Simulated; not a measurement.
All-electron atom: the iodine ion I3+ in [Kr] 4d10 5p4 (not the ground configuration). All-electron calculation, scalar-relativistic Kohn-Sham, PBE, spin-unpolarised, spherical densities, finite nucleus; Fermi nuclear charge, rms radius 4.75 fm. Program: a radial shooting solver on a logarithmic mesh with Libxc functionals.

Local quantities along the radius. ELF = 1/(1 + alpha^2) is the electron localisation function; alpha = (tau - tau_W)/tau_unif compares the Pauli kinetic energy density with that of the uniform gas; 4 pi r^2 rho is in e/bohr; -r V(r) is the screened charge that the Kohn-Sham potential presents (atomic units); r v_xc is r times the local exchange-correlation potential (hartree bohr). tau is taken from the large components.

r (bohr)	ELF	alpha	4 pi r^2 rho	-r V(r)	r v_xc
0.001266	0.999	0.02353	2.934	52.70	-0.1110
0.001703	0.999	0.02413	4.835	52.58	-0.1275
0.002271	0.999	0.02553	7.741	52.42	-0.1498
0.003053	0.999	0.02818	12.29	52.20	-0.1799
0.004072	0.999	0.03254	18.76	51.92	-0.2169
0.005432	0.998	0.03988	27.63	51.54	-0.2617
0.007303	0.997	0.05313	39.12	51.03	-0.3153
0.00974	0.994	0.07733	51.47	50.39	-0.3723
0.0131	0.984	0.1287	62.68	49.53	-0.4311
0.01747	0.944	0.2429	68.54	48.46	-0.4810
0.02348	0.782	0.5286	67.10	47.08	-0.5170
0.03132	0.458	1.089	61.53	45.41	-0.5370
0.04177	0.320	1.458	60.98	43.37	-0.5655
0.05616	0.502	0.9969	72.78	40.90	-0.6878
0.07491	0.727	0.6132	87.26	38.07	-0.8318
0.1007	0.700	0.6552	84.68	34.69	-0.8992
0.1343	0.398	1.231	67.63	31.00	-0.8795
0.1792	0.386	1.261	65.09	27.07	-0.9557
0.2409	0.708	0.6427	74.79	22.97	-1.175
0.3213	0.721	0.6216	58.31	19.05	-1.182
0.4319	0.244	1.762	28.89	15.23	-0.9594
0.5761	0.422	1.170	25.60	11.98	-1.086
0.7684	0.776	0.5375	27.46	9.125	-1.280
1.033	0.610	0.7992	15.84	6.803	-1.153
1.378	0.221	1.875	6.324	5.299	-0.9088
1.852	0.312	1.484	3.381	4.466	-0.8748
2.471	0.550	0.9040	1.789	3.976	-0.8072
3.322	0.306	1.507	0.4445	3.582	-0.5580
4.43	0.029	5.744	0.04260	3.398	-0.3962
5.909	0.000	53.48	0.001118	3.143	-0.1425

On this mesh the ELF has minima near r = 0.042, 0.16, 0.50, 1.6 bohr, which separate the shells, and maxima near 0.087 (0.75), 0.28 (0.76), 0.77 (0.78), 2.5 (0.55).

Timing: the calculation behind this needed 0.15 s of wall time on one thread (processor not recorded).
